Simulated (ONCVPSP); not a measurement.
## How hard is this calcium (Ca) ONCV potential?

```json
{"Element": "Ca", "Generator": "ONCVPSP 4.0.1", "Type": "optimised norm-conserving Vanderbilt (ONCV)", "Functional": "revPBE", "Relativity": "fully relativistic", "Frozen core": "[Ne]", "Valence charge": "10", "Reference configuration": "3s2 3p6 4s2", "Partial waves": "3s+4s: rc 1.60 bohr, ncon 4, nbas 8, qcut 6 1/bohr, 2 projectors; 3p: rc 1.65 bohr, ncon 4, nbas 9, qcut 7.6 1/bohr, 1 projector; d scattering state at 0.37 Ha: rc 1.55 bohr, ncon 5, nbas 8, qcut 7 1/bohr, 3 projectors, debl 3.2 Ha", "Local potential": "polynomial inside 1.30 bohr (lpopt 5, dvloc0 2 Ha)", "Core correction": "polynomial model core, fcfact 0.7"}
```

Open shells are filled in proportion to 2j + 1.

In the d channel the program set the typed energies aside and used 0.050, 3.250, 6.450 Ha (j = l + 1/2; the other j can differ).

For each optimised wave give the share of its norm inside rc, the residual kinetic energy above qcut (Ha) and the cutoffs (Ha) for errors of 10, 1, 0.1 and 0.01 mHa per electron.

```json
{"wave": "3s", "norm inside rc": "0.854", "residual KE": "1.8e-04", "10 mHa": "10.7", "1 mHa": "15.1", "0.1 mHa": "25.8", "0.01 mHa": "67.7"}
{"wave": "4s", "norm inside rc": "0.032", "residual KE": "5.1e-05", "10 mHa": "3.3", "1 mHa": "12.2", "0.1 mHa": "16.7", "0.01 mHa": "29.6"}
{"wave": "3p j=3/2", "norm inside rc": "0.798", "residual KE": "7.9e-08", "10 mHa": "10.8", "1 mHa": "14.5", "0.1 mHa": "17.6", "0.01 mHa": "20.2"}
{"wave": "3p j=1/2", "norm inside rc": "0.803", "residual KE": "6.2e-08", "10 mHa": "11.0", "1 mHa": "14.7", "0.1 mHa": "18.0", "0.01 mHa": "20.7"}
{"wave": "d projector 1 j=5/2", "norm inside rc": "0.051", "residual KE": "7.5e-04", "10 mHa": "15.7", "1 mHa": "23.6", "0.1 mHa": "72.1", "0.01 mHa": "91.2"}
{"wave": "d projector 2 j=5/2", "norm inside rc": "0.135", "residual KE": "4.0e-02", "10 mHa": "30.4", "1 mHa": "89.8", "0.1 mHa": "113.8", "0.01 mHa": "127.0"}
{"wave": "d projector 3 j=5/2", "norm inside rc": "0.136", "residual KE": "1.4e-01", "10 mHa": "34.9", "1 mHa": "82.7", "0.1 mHa": "148.2", "0.01 mHa": "164.3"}
{"wave": "d projector 1 j=3/2", "norm inside rc": "0.362", "residual KE": "4.8e-03", "10 mHa": "22.1", "1 mHa": "60.1", "0.1 mHa": "88.2", "0.01 mHa": "99.7"}
{"wave": "d projector 2 j=3/2", "norm inside rc": "0.135", "residual KE": "4.1e-02", "10 mHa": "30.6", "1 mHa": "91.1", "0.1 mHa": "114.4", "0.01 mHa": "127.4"}
{"wave": "d projector 3 j=3/2", "norm inside rc": "0.137", "residual KE": "1.4e-01", "10 mHa": "35.0", "1 mHa": "84.8", "0.1 mHa": "148.5", "0.01 mHa": "164.5"}
```

The occupied waves need 15 Ha and 26 Ha for 1 and 0.1 mHa. The cutoffs count occupied waves only; projector 2 of the d channel, the hardest unoccupied one, needs 91 Ha at the loose tolerance.

Time and hardware: the ONCVPSP run behind this took 8.5 s (wall time) on one thread (processor not recorded).
